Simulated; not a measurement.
The same substitution along the group F, Cl, I.

Calculated with an electronic-structure code (gas phase, PBE0-D4/def2-TZVP geometries, no zero-point term in ΔE). CCSD(T)/CBS is the MP2 limit (def2-TZVPP, def2-QZVPP) plus CCSD(T) − MP2 in def2-TZVPP, frozen cores. This one scheme is used for every species. Functionals use def2-TZVPP. B3LYP here is the variant with VWN-RPA as its local correlation; programs differ in this. Elements past krypton have def2 core potentials. For I outer-core shells are correlated without core-valence functions, which leaves a few kJ/mol of doubt a bond. Each species was taken in one conformer, which may not be the lowest.

```csv
reaction,B3LYP-D4 (eV)
`C=C(C)F` + `N[SiH](N)N` → `CN[SiH](N)N` + `C=CF`,0.65
`C=C(C)Cl` + `N[SiH](N)N` → `CN[SiH](N)N` + `C=CCl`,0.59
`C=C(C)I` + `N[SiH](N)N` → `CN[SiH](N)N` + `C=CI`,0.57
```

**Question.** Give the CCSD(T)/CBS values in the same order. (Estimate.)

**Answer.** The calculation gave: 0.69, 0.64, 0.63 eV.

Largest T1 diagnostic: 0.012, for `C=CF`.

Wall-clock times of runs on species here: PBE0-D4/def2-TZVP vibrational analysis (6 runs), 15 to 89 s each. They ran on 2 to 4 threads of various Arm Neoverse and Intel Xeon processors (where recorded). Some shared hosts; development build.
